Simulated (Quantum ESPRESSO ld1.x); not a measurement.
Input (ld1.x (Quantum ESPRESSO 7.5)):

```
 &input
    atom='Np',
    iswitch=1,
    rel=2,
    dft='PZ',
    config='[He] 2s2 2p3',
    rel_dist='average',
    verbosity='high',
    lsmall=.true.,
    prefix='ld1',
    max_out_wfc=37,
    file_charge='ld1.rho',
 /
```

Command: `OMP_NUM_THREADS=1 ld1.x < ld1.in > ld1.out`

Output (excerpt):

```
     Program LD1 v.7.5 starts

     --------------------------- All-electron run ----------------------------

     dirac relativistic calculation

     atomic number is 93.00
     dft =PZ   lsd =0 sic =0 latt =0  beta=0.20 tr2=1.0E-14
     Exchange-correlation= PZ
                           (   1   1   0   0   0   0   0)
     mesh =2143 r(mesh) =  99.82319 a.u. xmin = -8.00 dx = 0.00800
     1 Ry =  13.60569312 eV, c = 137.03599908

     n l j   nl                  e(Ry)          e(Ha)          e(eV)
     Spin orbit split results
     1 0 0.5 1S 1( 2.00)   -9525.179649537   -4762.589824769-129596.6712530
     2 0 0.5 2S 1( 2.00)   -2341.695674080   -1170.847837040 -31860.3927290
     2 1 0.5 2P 1( 1.00)   -2305.661277409   -1152.830638705 -31370.1197860
     2 1 1.5 2P 1( 2.00)   -1988.373167042    -994.186583521 -27053.1951248
     Averaged results
     1 0     1S 1( 2.00)   -9525.179649537   -4762.589824769-129596.6712530
     2 0     2S 1( 2.00)   -2341.695674080   -1170.847837040 -31860.3927290
     2 1     2P 1( 3.00)   -2094.135870498   -1047.067935249 -28492.1700118

     final scf error:  5.2E-17 reached in  12 iterations

     Etot =  -31160.402115 Ry,  -15580.201057 Ha, -423958.868762 eV

     Ekin =   41676.204345 Ry,   20838.102173 Ha,  567033.646850 eV
     Encl =  -73809.927156 Ry,  -36904.963578 Ha,-1004235.218315 eV
     Eh   =    1228.837717 Ry,     614.418858 Ha,   16719.188873 eV
     Exc  =    -255.517021 Ry,    -127.758510 Ha,   -3476.486170 eV

     normalization and overlap integrals

     s(1S/1S) =  1.000000  <r> =   0.0134  <r2> =    0.0003  r(max) =   0.0079
     LC norm =  0.86877998 + SC norm =  0.13122002 =  1.00000000
     s(2S/2S) =  1.000000  <r> =   0.0542  <r2> =    0.0035  r(max) =   0.0469
     LC norm =  0.96758717 + SC norm =  0.03241283 =  1.00000000
     s(2P/2P) =  1.000000  <r> =   0.0436  <r2> =    0.0024  r(max) =   0.0338
     LC norm =  0.96770186 + SC norm =  0.03229814 =  1.00000000
     s(2P/2P) =  1.000000  <r> =   0.0534  <r2> =    0.0035  r(max) =   0.0419
     LC norm =  0.97237678 + SC norm =  0.02762322 =  1.00000000

     LC charge =  6.58518969 + SC charge =  0.41481031 =  7.00000000

     ------------------------ End of All-electron run ------------------------
```

Run on one thread of a shared host, so times are rough (Intel(R) Xeon(R) Processor @ 2.60GHz): 0.26 s of CPU time, 1.2 s wall, 12 iterations on 2143 mesh points.
